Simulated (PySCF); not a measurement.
Geometry (Å), atoms numbered from 1 in this order:
```xyz
20

B    -0.129   -0.193   -0.454
N    -0.117   -0.217    1.219
C     0.542    0.887    1.919
H     0.309   -1.108    1.482
H    -1.097   -0.283    1.503
H     0.484    0.773    3.012
H     1.595    0.925    1.613
H     0.067    1.830    1.624
C     1.422   -0.224   -0.927
H     1.463   -0.331   -2.024
H     1.991   -1.080   -0.518
H     1.991    0.694   -0.691
C    -0.927    1.151   -0.889
H    -1.064    1.148   -1.984
H    -0.398    2.092   -0.654
H    -1.943    1.223   -0.456
C    -0.929   -1.556   -0.829
H    -1.969   -1.583   -0.451
H    -0.427   -2.476   -0.472
H    -1.001   -1.657   -1.925
```

- coordinates at the PBE0-D3(BJ)/def2-SVP level
- KT2/pcSseg-1 with gauge-including orbitals
- code: PySCF
- relativity neglected, in vacuum, a single conformation, fast rotation and ring inversion assumed for equivalent nuclei

Scale: 13C and 1H vs TMS; 11B vs BF3·OEt2; NH3 for 15N (reference shieldings calculated alike).

| atoms | nucleus | count | δ (ppm) |
| --- | --- | --- | --- |
| N2 | 15N | 1 | 75.6 |
| B1 | 11B | 1 | ? |
| C9/C13/C17 | 13C | 3 | 8.4 |
| H6/H7/H8 | 1H | 3 | 2.39 |
| H10/H11/H12/H14/H15/H16/H18/H19/H20 | 1H | 9 | -0.32 |
| H4/H5 | 1H | 2 | 1.96 |
| C3 | 13C | 1 | ? |

Fill in the missing shifts.

## Answers


- C3: 27.8 ppm, carbon bonded to N, 3 H
- B1: -10.1 ppm, boron bonded to 3 C, N

The OH or NH signal is concentration- and solvent-dependent in practice; the value given is the gas-phase one. A carbon bonded to boron is broadened by the quadrupolar boron nucleus and is often missing from a measured spectrum. Shifts are as computed. Against solution values, carbons near 30 ppm lie about +2 ppm off and those near 130 ppm about -5 ppm. Of 1211 compounds with measured shifts, 218 miss one by over three times the rms of a fit or turn the order of signals round; such compounds aren't used in these exercises. Experimental scales use liquid or dissolved standards, which lie at an offset from isolated NH3 (liquid NH3: subtract about 20 ppm).

Timing: the KT2/pcSseg-1 NMR shielding run behind this (20 atoms in its input) needed 45 s (wall time) on one thread of Intel Xeon Platinum 8259CL, with a peak memory of 0.94 GiB. The host was shared with other jobs.
